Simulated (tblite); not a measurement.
C4HAlF2.
SMILES with atom numbers: `[CH:1]#[C:2][C:3]#[C:4][Al:5]([F:6])[F:7]` (hydrogens: H8 on C1)

Computed with GFN2-xTB (tblite), gas phase: L-BFGS steps from a force-field or distance-geometry start until the largest atomic force falls under 0.01 eV/Å.

Step 2: E = -534.1131 eV
```
atom  x, y, z in Å  |  force x, y, z in eV/Å
C1      3.1510   -0.4864    0.0780   -1.226   0.203  -0.022
C2      1.9440   -0.2980    0.0533    2.374  -0.374   0.066
C3      0.6217   -0.0970    0.0377   -1.462   0.235  -0.046
C4     -0.5870    0.0949    0.0150   -1.125   0.152   0.005
Al5    -2.6185    0.4030   -0.0239    2.657  -0.438  -0.004
F6     -3.5682   -0.9008   -0.1528   -0.523  -0.473  -0.026
F7     -3.1299    1.9357    0.0243   -0.380   0.653   0.042
H8      4.1959   -0.6418    0.0992   -0.315   0.042  -0.015
```

Step 3: E = -534.2121 eV
```
atom  x, y, z in Å  |  force x, y, z in eV/Å
C1      3.1479   -0.4860    0.0780    1.374  -0.200   0.031
C2      1.9672   -0.3014    0.0533   -1.847   0.276  -0.004
C3      0.6022   -0.0942    0.0378    0.874  -0.122  -0.017
C4     -0.5978    0.0967    0.0143   -1.255   0.173   0.011
Al5    -2.5807    0.3965   -0.0208    1.002  -0.140  -0.089
F6     -3.5864   -0.9231   -0.1556    0.229   0.473   0.074
F7     -3.1407    1.9630    0.0246    0.064  -0.519   0.012
H8      4.1972   -0.6420    0.0993   -0.441   0.060  -0.018
```

Step 4: E = -534.2240 eV
```
atom  x, y, z in Å  |  force x, y, z in eV/Å
C1      3.1603   -0.4878    0.0783   -1.584   0.255  -0.030
C2      1.9559   -0.2998    0.0534    0.826  -0.138   0.045
C3      0.6069   -0.0948    0.0376   -1.633   0.271  -0.058
C4     -0.6190    0.0997    0.0142    1.429  -0.247   0.059
Al5    -2.5541    0.3923   -0.0210    0.117   0.004  -0.112
F6     -3.5895   -0.9243   -0.1555    0.447   0.715   0.098
F7     -3.1435    1.9654    0.0249    0.203  -0.825   0.002
H8      4.1920   -0.6413    0.0991    0.196  -0.034  -0.004
```

Step 5: E = -534.2777 eV
```
atom  x, y, z in Å  |  force x, y, z in eV/Å
C1      3.1489   -0.4857    0.0781   -0.472   0.082  -0.007
C2      1.9534   -0.2997    0.0542   -0.098   0.009   0.021
C3      0.5997   -0.0932    0.0365   -0.595   0.103  -0.031
C4     -0.6149    0.0984    0.0154    0.447  -0.088   0.027
Al5    -2.5532    0.3927   -0.0247    0.640  -0.089  -0.060
F6     -3.5756   -0.9035   -0.1525    0.125   0.294   0.048
F7     -3.1368    1.9412    0.0251    0.020  -0.316   0.009
H8      4.1875   -0.6408    0.0988   -0.066   0.005  -0.008
```

Q: Estimate the geometry and energy of step 6. (The exact step hangs on the optimiser's Hessian estimate; all steps are aligned on step 5, rigid shifts and turns removed.)

A: E = -534.3076 eV, largest force 0.581 eV/Å
```
atom  x, y, z in Å  |  force x, y, z in eV/Å
C1      3.1359   -0.4832    0.0779    0.073  -0.003   0.004
C2      1.9439   -0.2987    0.0554   -0.396   0.059   0.007
C3      0.5901   -0.0911    0.0351    0.239  -0.033  -0.005
C4     -0.6158    0.0976    0.0167   -0.087   0.002   0.003
Al5    -2.5301    0.3897   -0.0291    0.574  -0.087  -0.022
F6     -3.5627   -0.8809   -0.1490   -0.074  -0.005   0.010
F7     -3.1318    1.9158    0.0256   -0.079   0.035   0.012
H8      4.1794   -0.6398    0.0982   -0.250   0.033  -0.010
```

The energy changes by -0.0299 eV. The first-order estimate −F·Δx gives -0.0454 eV and the mean of the old and new forces, exact on a quadratic surface, -0.0297 eV. The step makes an angle of 39° with the force vector and moves no atom by more than 0.026 Å.

What follows is the cost of the whole relaxation. Hardware: an Arm Neoverse N1 with one thread, no GPU, shared host. Cost: 0.13 s of wall time.
